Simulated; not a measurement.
Question: Numerical settings for neutral mendelevium, [Rn] 5f13 7s2. All-electron calculation, Dirac Kohn-Sham, PBE, spin-unpolarised, spherical densities, point nucleus; open shells fill j = l - 1/2 first. Program: a radial shooting solver on a logarithmic mesh with Libxc functionals. The defaults (mesh step 0.008 in ln r, mesh end at 40 bohr or more with all orbitals vanishing there, Anderson mixing 0.5 over 9 steps, residual threshold near 1e-9 with the energy settled to 1e-9 hartree or 1e-11 of itself, here a cap of 84 iterations) give E = -35858.070 hartree and 7s1/2 at -4.106 eV in 16 iterations. Run on one thread of a shared host, so times are rough (Arm Neoverse V2): 0.23 s of CPU time, 0.23 s wall, 16 iterations on 2728 mesh points. One setting is changed at a time: mesh step in ln r 0.08; mesh step in ln r 0.12; mesh step in ln r 0.02; mesh end (bohr) 1; mesh end (bohr) 5; residual threshold 0.01; residual threshold 1e-16; mixing 0.2; linear mixing, mixing 0.05; linear mixing, mixing 0.2; mixing history 3; iteration cap 8. Which runs fail to converge, and which converge to a wrong energy?

Answer: Not converged within the cap: mesh step in ln r 0.08; mesh step in ln r 0.12; residual threshold 1e-16; linear mixing, mixing 0.05; linear mixing, mixing 0.2; iteration cap 8. Settled on a wrong energy, with an occupied level pushed above zero by the early mesh end: mesh end (bohr) 1 (+479 hartree); mesh end (bohr) 5 (+0.23 hartree). Apart from these: no run marked as converged misses the energy by more than 1 mhartree.
